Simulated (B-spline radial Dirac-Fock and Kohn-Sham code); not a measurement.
The computed values come from an atomic code on a B-spline grid: Dirac-Fock densities.

**Question.** This computed X-ray form factor belongs to an atom or ion in its tabulated ground configuration. Which?

```
sin θ/λ (Å⁻¹)     f₀
          0.5  3.960
          0.8  3.898
          0.9  3.872
          1.2  3.777
          1.4  3.702
          1.8  3.529
            3  2.915
          3.5  2.659
            6  1.765
```

**Answer.** Pm⁵⁷⁺, with 4 electrons in [He] 2s2. f₀ tends to the number of electrons as s goes to zero, which the first rows give only roughly, and the rate of fall reflects the nuclear charge, 61.

**Question.** This computed X-ray form factor belongs to an atom or ion in its tabulated ground configuration. Which?

| sin θ/λ (Å⁻¹) | f₀ |
| --- | --- |
| 0.1 | 47.620 |
| 0.3 | 36.876 |
| 0.4 | 32.124 |
| 0.9 | 18.602 |
| 1.4 | 13.082 |
| 1.6 | 11.211 |
| 2 | 8.237 |
| 4 | 3.890 |
| 6 | 2.066 |

**Answer.** I³⁺, with 50 electrons in [Kr] 4d10 5s2 5p2. f₀ tends to the number of electrons as s goes to zero, which the first rows give only roughly, and the rate of fall reflects the nuclear charge, 53.

**Question.** This computed X-ray form factor belongs to an atom or ion in its tabulated ground configuration. Which?

| sin θ/λ (Å⁻¹) | f₀ |
| --- | --- |
| 0.11 | 16.981 |
| 0.16 | 16.961 |
| 0.2 | 16.939 |
| 0.64 | 16.390 |
| 0.78 | 16.107 |
| 0.95 | 15.704 |
| 1.7 | 13.388 |
| 2.51 | 10.666 |
| 3.05 | 9.121 |

**Answer.** Ra⁷¹⁺, with 17 electrons in [Ne] 3s2 3p5. f₀ tends to the number of electrons as s goes to zero, which the first rows give only roughly, and the rate of fall reflects the nuclear charge, 88.

**Question.** This computed X-ray form factor belongs to an atom or ion in its tabulated ground configuration. Which?

| sin θ/λ (Å⁻¹) | f₀ |
| --- | --- |
| 0.04 | 31.961 |
| 0.06 | 31.912 |
| 0.09 | 31.802 |
| 0.15 | 31.455 |
| 0.38 | 28.821 |
| 0.78 | 22.128 |
| 2.02 | 8.763 |
| 3.25 | 5.083 |
| 4.12 | 4.063 |

**Answer.** Ba²⁴⁺, with 32 electrons in [Ar] 3d10 4s2 4p2. f₀ tends to the number of electrons as s goes to zero, which the first rows give only roughly, and the rate of fall reflects the nuclear charge, 56.

**Question.** This computed X-ray form factor belongs to an atom or ion in its tabulated ground configuration. Which?

```
sin θ/λ (Å⁻¹)      f₀
         0.05  16.986
          0.1  16.946
         0.15  16.878
         0.45  15.955
          0.6  15.215
          0.7  14.649
          1.1  12.110
          1.6   9.214
          2.5   6.278
```

**Answer.** I³⁶⁺, with 17 electrons in [Ne] 3s2 3p5. f₀ tends to the number of electrons as s goes to zero, which the first rows give only roughly, and the rate of fall reflects the nuclear charge, 53.
